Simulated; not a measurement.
Cf68+, 30 electrons, occupied as [Ar] 3d10 4s2.

Method: scalar-relativistic Kohn-Sham, LB94 model potential, spin-polarised, spherical densities, finite nucleus; Fermi nuclear charge, rms radius 5.84 fm (estimated from 0.836 A^(1/3) + 0.57 fm); computed with a radial shooting solver on a logarithmic mesh with Libxc functionals.

Energy parts (eV):
| part | energy |
|---|---|
| kinetic | 966583.26 |
| electron-nucleus | -1851592.99 |
| Hartree | 114210.03 |
(The LB94 potential has no energy functional, so no total or exchange-correlation energy is given.)

Orbitals (lengths in bohr, moments of r in powers of bohr; <r^-3> diverges for s and p1/2):
orbital  occ.  eigenvalue (eV)       <r^4>  <r^-3>  <1/r>
1s          2        -140447.0   1.380e-07       -  138.2
2s          2        -30537.22  0.00001809       -  32.70
2p          6        -25626.26  0.00001754   63160  26.31
3s          2        -10962.81   0.0005943       -  12.18
3p          6        -9601.753   0.0007203   16400  10.42
3d         10        -8580.571   0.0005372    1730  9.601
4s          2        -5480.857    0.007894       -  6.025

The highest occupied level is 4s at -5480.9 eV. The density falls to 0.001 e/bohr^3 at r = 0.65 bohr. For comparison, the ionisation energy in NIST's Atomic Spectra Database is 5430 eV (theoretical). In exact Kohn-Sham theory the highest level is minus the ionisation energy, but local and semilocal functionals leave it too shallow, through self-interaction and a potential that decays too fast; potentials with the right tail come closer. Summed over all electrons, <r^2> = 0.5235 bohr^2, which gives a Langevin (diamagnetic) susceptibility term of -0.415 x 10^-6 cm^3/mol.

Beside tabulated values, note that scalar-relativistic runs lack spin-orbit coupling.

The calculation behind this needed 0.2 s of wall time on one thread (processor not recorded).
